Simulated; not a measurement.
Results of a calculation; reference values are marked as such.
Gd2+, 62 electrons, occupied as [Xe] 4f7 5d1.

Level of theory: scalar-relativistic Kohn-Sham, SCAN, spin-polarised, spherical densities, finite nucleus; open shells are filled with parallel spins first (spin-orbit coupling, left out, can overturn this in heavy ions); meta-GGA in the generalised Kohn-Sham scheme; Fermi nuclear charge, rms radius 5.1569 fm (a radial shooting solver on a logarithmic mesh with Libxc functionals).

Energy parts (eV):
total: -306721.52
kinetic: 329327.89
electron-nucleus: -747326.46
Hartree: 118076.12
exchange-correlation: -6799.07

Orbitals (lengths in bohr, moments of r in powers of bohr):
orbital  occ.  eigenvalue (eV)   <1/r>
1s down     1        -50182.43   71.64
1s up       1        -50182.43   71.64
2s up       1        -8318.571   16.64
2s down     1        -8318.431   16.64
2p up       3        -7399.987   15.52
2p down     3        -7399.882   15.52
3s up       1        -1864.867   6.110
3s down     1        -1861.670   6.120
3p up       3        -1578.247   5.736
3p down     3        -1574.950   5.745
3d up       5        -1199.872   5.434
3d down     5        -1197.178   5.443
4s up       1        -392.9877   2.567
4s down     1        -385.4633   2.563
4p up       3        -298.0238   2.362
4p down     3        -290.4700   2.358
4d up       5        -166.4542   2.083
4d down     5        -158.7200   2.076
5s up       1         -65.2390   1.003
5s down     1         -62.4733  0.9729
5p up       3         -42.1318  0.8461
5p down     3         -39.8547  0.8263
4f up       7         -24.7593   1.537
5d up       1         -15.6968  0.5540

The highest occupied level is 5d up at -15.697 eV. The spin density at the nucleus is 5.69 e/bohr^3 (1s 0.03, 2s -1.65, 3s -23.01, 4s 7.27, 5s 23.04). For comparison, the ionisation energy in NIST's Atomic Spectra Database is 20.54 eV (semi-empirical). In exact Kohn-Sham theory the highest level is minus the ionisation energy, but local and semilocal functionals leave it too shallow, through self-interaction and a potential that decays too fast; potentials with the right tail come closer. The density falls to 0.001 e/bohr^3 at r = 3.66 bohr.

Empty levels of this run are not shown, since the potential may be unsettled where no density lies.

Run time: the calculation behind this took 0.31 s of wall time on one thread (processor not recorded).
